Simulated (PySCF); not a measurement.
Spectrum to structure. Method used: TDDFT CAM-B3LYP/def2-SVPD, vertical, gas phase, core orbitals frozen in the response in PySCF 2.14.0, density-fitted response routines. Geometries: GFN2-xTB, one conformer each.

```csv
state,E (eV),f
S1,4.15,0.0025
S2,6.16,0.0011
S3,6.49,0.010
S4,6.53,0.0031
S5,6.93,0.0059
S6,7.00,0.010
S7,7.07,0.0034
S8,7.11,0.0022
```

Triplets computed (Tamm–Dancoff): 3.63, 5.38, 5.79 eV.

Question: Which structure fits?
A. `O=C(O)CCC1C=C1`
B. `CCOc1ccco1`
C. `C#C[C@@H]1C[C@H](CCl)C1=O`
D. `ClC[C@H](F)C(OC)=O`
E. `O=C(C(=O)C=C)CC`

Answer: C. Its S1 lies at 4.15 eV; the nearest of the others has S1 at 2.67 eV. S1 is HOMO→LUMO (80%). Löwdin shares by element: HOMO carbon 38% or more, oxygen 31% (atoms not listed hold the other 31%); LUMO carbon 47% or more, oxygen 27% (atoms not listed hold the other 25%). At the same level the other candidates give, for their lowest levels:
- `O=C(O)CCC1C=C1`: 5.91 eV (f 0.000); 6.37 eV (f 0.002); 6.41 eV (f 0.067); 7.15 eV (f 0.006); 7.35 eV (f 0.016); T1 4.10 eV; HOMO -8.56, LUMO 1.05 eV
- `CCOc1ccco1`: 5.75 eV (f 0.002); 5.85 eV (f 0.196); 6.43 eV (f 0.017); 6.67 eV (f 0.021); 6.82 eV (f 0.038); T1 3.87 eV; HOMO -7.11, LUMO 1.35 eV
- `COC(=O)[C@@H](F)CCl`: 5.88 eV (f 0.001); 7.28 eV (f 0.002); 7.40 eV (f 0.001); 8.02 eV (f 0.017); 8.22 eV (f 0.138); T1 5.37 eV; HOMO -9.94, LUMO 0.50 eV
- `C=CC(=O)C(=O)CC`: 2.67 eV (f 0.000); 4.49 eV (f 0.000); 5.25 eV (f 0.179); 5.74 eV (f 0.000); 6.80 eV (f 0.000); T1 2.18 eV; HOMO -8.69, LUMO -1.74 eV

Shape of the structure used: `[CH:1]#[C:2][C@@H:3]1[CH2:4][C@H:5]([CH2:6][Cl:7])[C:8]1=[O:9]`: C4–C5–C6–Cl7 73°.

Run times: 5 timed runs behind this (TDDFT CAM-B3LYP/def2-SVPD; inputs of 14 to 16 atoms) took 29 s to 3 min of wall time each (median 49 s), on one thread of AMD EPYC 9R45 or Intel Xeon Platinum 8375C (where recorded). Some hosts were shared, so the times are rough.
